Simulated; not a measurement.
A trace of molecular dynamics of C2H8BFN2 (14 atoms, charge 0, multiplicity 1).

Computed with RKS r2SCANh-D4/STO-3G.

| Item | Value |
| --- | --- |
| ensemble | NVT, Nosé–Hoover chain |
| set temperature | 500 K |
| thermostat | time constant 100 fs, chain length 3 (defaults) |
| seed | 280263 |

```csv
time (fs),T (K),potential energy less start (eV),conserved less start (meV/atom)
0.0,500,0.000,0.00
5.0,356,1.220,71.19
10.0,278,1.100,53.95
15.0,434,1.280,83.85
20.0,524,2.054,148.91
25.0,528,6.177,443.81
30.0,865,5.804,454.53
35.0,12948,11.095,2183.51
40.0,62251,9.602,9582.40
45.0,39190,10.439,9582.70
50.0,26475,11.003,9582.06
55.0,17654,10.993,9582.70
60.0,12158,10.801,9587.19
65.0,8803,10.301,9585.84
70.0,6637,10.132,9610.80
75.0,5294,9.782,9636.48
80.0,4532,11.392,9821.75
85.0,3890,9.033,9699.86
90.0,67998,17.621,18495.34
95.0,37380,21.250,18689.26
100.0,23044,18.206,18651.33
```

**Question.** Can this run be trusted? Judge the integration.

**Answer.** The conserved energy changed by up to 19000 meV per atom, so the integration failed: the time step of 2.5 fs is too long for the fastest motions that this run met, and the later frames carry no physical meaning.

Time of the run: 3 min on 1 thread of Arm Neoverse V2, with other jobs on the host, peak memory 0.13 GiB.
